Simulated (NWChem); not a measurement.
System: AlNH6O; SMILES of its parts N.[OH][AlH2]

Here is an NWChem input.

```
start job
memory heap 200 mb stack 900 mb global 1100 mb
geometry units angstroms noautoz
  Al    -0.704090     0.288580    -0.059466
  H     -1.696609     0.163725     1.209335
  H     -1.333210     0.332955    -1.547010
  O      0.848951     1.092048     0.194612
  H      0.939160     2.053869     0.265460
  N      0.305830    -1.511381    -0.036814
  H      0.283907    -2.045745    -0.915329
  H      0.066269    -2.147094     0.735384
  H      1.268769    -1.164786     0.111421
end
basis spherical
  * library def2-svp
end
dft
  xc xtpss03 ctpss03
  iterations 150
  mulliken
end
task dft energy
```

All runs use the structure optimised with PBE-D3(BJ)/def2-SVP.

Q: Give the results of this calculation. (TPSS/def2-SVP.) Quantities: basis functions; energy (Ha); highest occupied level (eV); orbital gap (eV); dipole (D).

A: 
```
Quantity                      Result
---------------------------  -------
number of basis functions         76
energy (Ha)                  -375.94
highest occupied level (eV)    -5.61
orbital gap (eV)                5.53
dipole (D)                      4.08
```
